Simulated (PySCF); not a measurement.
# Computed spin Hamiltonian

Species: C5H7O2 (doublet state).
Structure used (GFN2-xTB), in Å, numbered top down from 1:
```
atom  x, y, z in Å
C1    -2.019    0.983   -0.002
C2    -1.734   -0.140    0.561
C3    -0.470   -0.976    0.386
C4     0.423   -0.489   -0.749
O5     0.882    0.849   -0.537
C6     1.879    1.011    0.312
O7     2.459    0.154    0.912
H8    -1.615    1.686   -0.690
H9    -2.425   -0.591    1.267
H10    0.091   -0.955    1.324
H11   -0.756   -2.010    0.185
H12    1.293   -1.149   -0.840
H13   -0.126   -0.458   -1.692
H14    2.115    2.086    0.381
```

The hyperfine couplings belong to this conformer and change with its torsions.

Identity: `C(=[C]/[H])/CCOC=O` [radical].

The calculation used UKS B3LYP, pcH-1 on C H O, non-relativistic, mean-field spin-orbit, GIAO (PySCF). The structure is a single GFN2-xTB conformer in the gas phase; no vibrational or solvent corrections. The geometry wasn't refined by DFT: couplings that depend on bond lengths, twists or pyramidal angles can differ widely from those at the functional's own minimum. Stability of the SCF solution: not tested.

```json
{
  "g1, g2, g3": "2.00168, 2.00218, 2.00284",
  "g_iso": "2.00223",
  "Form of g": "rhombic: the two nearest values differ by 43 % of g3 − g1",
  "⟨S²⟩": "0.7588 (exact 0.7500)",
  "α and β electrons": "27, 26",
  "HOMO–LUMO gap, α and β orbitals": "6.21, 5.28 eV",
  "Basis functions": "245"
}
```

Hyperfine couplings atom by atom, in 10⁻⁴ cm⁻¹; T1 to T3 are the principal values of the dipolar part; ρ(0) is the spin density at the nucleus (1 × 10⁻⁴ cm⁻¹ = 2.998 MHz):

| atom | isotope | a_iso | T1 | T2 | T3 | Mulliken spin population | ρ(0) (bohr⁻³) |
| --- | --- | --- | --- | --- | --- | --- | --- |
| C1 | 13C | 100.6 | -27.5 | -20.3 | 47.7 | 1.04 | 0.2682 |
| C2 | 13C | -5.8 | -6.3 | 0.8 | 5.5 | -0.17 | -0.0154 |
| C3 | 13C | 25.7 | -2.9 | -2.7 | 5.5 | 0.08 | 0.0686 |
| C4 | 13C | -0.9 | -0.3 | -0.2 | 0.4 | 0.00 | -0.0023 |
| O5 | 17O | -1.5 | -0.6 | 0.3 | 0.4 | 0.00 | 0.0076 |
| C6 | 13C | 0.1 | -0.1 | 0.0 | 0.2 | 0.00 | 0.0003 |
| O7 | 17O | -0.1 | -0.2 | 0.0 | 0.1 | 0.00 | 0.0004 |
| H8 | 1H | 11.8 | -11.0 | -2.3 | 13.4 | 0.00 | 0.0079 |
| H9 | 1H | 42.4 | -2.1 | -1.8 | 3.9 | 0.05 | 0.0284 |
| H10 | 1H | -3.9 | -1.4 | -0.6 | 2.0 | 0.00 | -0.0026 |
| H11 | 1H | -1.9 | -1.5 | -0.5 | 2.0 | 0.00 | -0.0013 |
| H12 | 1H | 0.5 | -0.5 | -0.3 | 0.7 | 0.00 | 0.0003 |
| H13 | 1H | 0.0 | -1.0 | -0.8 | 1.7 | 0.00 | 0.0000 |
| H14 | 1H | 0.0 | -0.3 | -0.3 | 0.6 | 0.00 | 0.0000 |

Largest spin populations (Mulliken): C1 (+1.04), C2 (-0.17) and C3 (+0.08). C1 is the only atom above +0.15.

Axes: g1 points within 11° of the C1–H8 bond and g2 points within 9° of the C2–C3 bond.

Under fast tumbling the dipolar parts average out, and these isotropic splittings remain: 1 × 1H (H9, I = 1/2, 2 lines) with 4.54 mT, 1 × 1H (H8, I = 1/2, 2 lines) with 1.26 mT and 2 × 1H (H10/H11, I = 1/2, 3 lines) with 0.31 mT.

Class means assume fast exchange of nuclei equivalent by connectivity; if that motion is slow, each nucleus keeps its own coupling. The 1H value of -8.6 MHz is a mean of couplings from -11.6 to -5.6 MHz in this one geometry, not an average over conformers.

The 13C coupling of C1 (301.5 MHz) shows only in satellite lines or after enrichment, since that isotope makes up about 1.07 % of natural carbon.

Examples of negative spin density at the nucleus (bohr⁻³): C2 (-0.0154), C4 (-0.0023) and H10/H11 (-0.0019).

Time and hardware: the PySCF run behind this (14 atoms in its input) took 48 s on one thread of Arm Neoverse V2, with a peak memory of 0.98 GiB. The host was shared with other jobs, which can slow a run.
